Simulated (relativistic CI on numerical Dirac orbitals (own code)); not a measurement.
**Slater and spin-orbit integrals, Hs104+**

These numbers are calculated, not measured: Dirac-Coulomb-Breit CI, separate exchange-only KLI orbitals for each configuration, QED by a radiative potential, unscaled Slater integrals (own radial code, finite nucleus).

Slater integrals F^k, G^k are unscaled and averaged over j, outside the closed core 1s2; ζ comes from projecting the Hamiltonian with its Breit term on Σ l·s of the shell.

- 2s 2p: G^1(2s,2p) = 2.5288e+06, ζ(2p) = 5.0876e+07 cm⁻¹; <r>(2s) = 0.04181, <r^2>(2s) = 0.002142, <r>(2p) = 0.04039, <r^2>(2p) = 0.002049 (bohr units).
- 2p2: F^2(2p,2p) = 2.2066e+06, ζ(2p) = 5.0875e+07 cm⁻¹; <r>(2p) = 0.04042, <r^2>(2p) = 0.002052 (bohr units).
- 2p 3s: ζ(2p) = 5.1268e+07, G^1(2p,3s) = 273900 cm⁻¹; <r>(2p) = 0.04033, <r^2>(2p) = 0.002043, <r>(3s) = 0.1022, <r^2>(3s) = 0.01211 (bohr units).

Averages of the first 10 configurations, taken without configuration mixing, which lowers the lowest level and can move excited configurations by several eV; other configurations of the list can lie among them:

```json
{"Configuration": "2s2", "Parity": "even", "States": "1", "Average energy above the lowest level (eV)": "15.9"}
{"Configuration": "2s 2p", "Parity": "odd", "States": "12", "Average energy above the lowest level (eV)": "6650.9"}
{"Configuration": "2p2", "Parity": "even", "States": "15", "Average energy above the lowest level (eV)": "13395.7"}
{"Configuration": "2p 3s", "Parity": "odd", "States": "12", "Average energy above the lowest level (eV)": "35214.5"}
{"Configuration": "2p 3p", "Parity": "even", "States": "36", "Average energy above the lowest level (eV)": "37191.0"}
{"Configuration": "2s 3s", "Parity": "even", "States": "4", "Average energy above the lowest level (eV)": "28507.3"}
{"Configuration": "2s 3p", "Parity": "odd", "States": "12", "Average energy above the lowest level (eV)": "30498.1"}
{"Configuration": "2s 3d", "Parity": "even", "States": "20", "Average energy above the lowest level (eV)": "31845.3"}
{"Configuration": "2s 4s", "Parity": "even", "States": "4", "Average energy above the lowest level (eV)": "37979.7"}
{"Configuration": "2s 4p", "Parity": "odd", "States": "12", "Average energy above the lowest level (eV)": "38798.3"}
```

Run time: the calculation behind this took 0.67 s of wall time on one thread (processor not recorded).
